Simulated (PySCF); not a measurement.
Caution: the restricted solution is unstable towards spin-unrestricted or complex orbitals, so a lower solution exists.

```xyz
4

N     -0.1133     0.0053    -0.0011
S      1.4342    -0.0666     0.0143
H     -0.6201     0.8976    -0.0080
H     -0.7007    -0.8363    -0.0052
```

Charge 1, multiplicity 1.

Q: Give the Mulliken and meta-Löwdin atomic charges from B3LYP-D3(BJ)/def2-TZVP (PySCF).

A: 
```json
[
 {"atom": "N1", "Mulliken (e)": "-0.18", "meta-Löwdin (e)": "-0.26"},
 {"atom": "S2", "Mulliken (e)": "0.51", "meta-Löwdin (e)": "0.62"},
 {"atom": "H3", "Mulliken (e)": "0.34", "meta-Löwdin (e)": "0.32"},
 {"atom": "H4", "Mulliken (e)": "0.34", "meta-Löwdin (e)": "0.32"}
]
```
